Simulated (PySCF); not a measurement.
Two-dimensional NMR puzzle

Compound of formula C₄H₁₁NOSi₂. Correlations simulated from computed shifts and the bond graph:

HSQC (one-bond C–H):
```
  δH     δC
7.12  160.4
6.00  125.6
3.21   47.6
```

COSY cross peaks (H two or three bonds apart, from the bond graph; peaks can be absent where the dihedral angle is near 90°):
```
  δH    δH
7.12  6.00
7.12  3.21
6.00  4.25
```

HMBC (two and three bonds, from the bond graph):
```
  δH                   δC
7.12   177.5, 125.6, 47.6
6.00          160.4, 47.6
4.45                177.5
4.25         160.4, 125.6
3.21  177.5, 160.4, 125.6
```

Carbons without hydrogens: δ 177.5.

How the numbers were obtained: shieldings: GIAO PBE0/pcSseg-1, GFN2-xTB geometry, in PySCF (no solvent, a single conformation, fast rotation and ring inversion assumed for equivalent nuclei, non-relativistic).

Shifts are taken against calculated references (same method and geometry level): $^{1}$H (31.72 ppm), $^{13}$C (186.93 ppm) against TMS.

Exchangeable hydrogens are left out of these lists.

Assemble the structure.

Answers

`C(=C/CC(=O)N[SiH3])/[SiH3]`.

Atom-mapped SMILES (the numbers label the heavy atoms): `[O:1]=[C:2]([CH2:3]/[CH:4]=[CH:5]\[SiH3:6])[NH:7][SiH3:8]`. Hydrogens are named by the atom that carries them.

δC 177.5 is C2, an amide carbonyl carbon. δC 160.4 is C4, an alkene CH (δH 7.12). δC 125.6 is C5, an alkene CH (δH 6.00). δC 47.6 is C3, an sp3 CH2 α to a carbonyl (δH 3.21). HMBC from δH 7.12 reaches the proton-free carbon C2. HMBC from δH 4.45 reaches the proton-free carbon C2. HMBC from δH 3.21 reaches the proton-free carbon C2. COSY links 7.12–6.00, 7.12–3.21, 6.00–4.25.

The data come from this structure; uniqueness wasn't tested.

The OH or NH signal is concentration- and solvent-dependent in practice; the value given is the gas-phase one. Shifts are as computed. Against solution values, carbons near 30 ppm lie about +3 ppm off and those near 130 ppm about +5 ppm. Of 1309 compounds with measured shifts, 239 miss one by over three times the rms of a fit or turn the order of signals round; such compounds aren't used in these exercises. The C=O carbon of an acid or of an amide with N–H lies up to 10 ppm further downfield in solution, through hydrogen bonding that the calculation lacks.

Run time: the PBE0/pcSseg-1 NMR shielding run behind this (19 atoms in its input) took 52 s on one thread of Arm Neoverse V1, with a peak memory of 0.93 GiB. The host was shared with other jobs, which can slow a run.
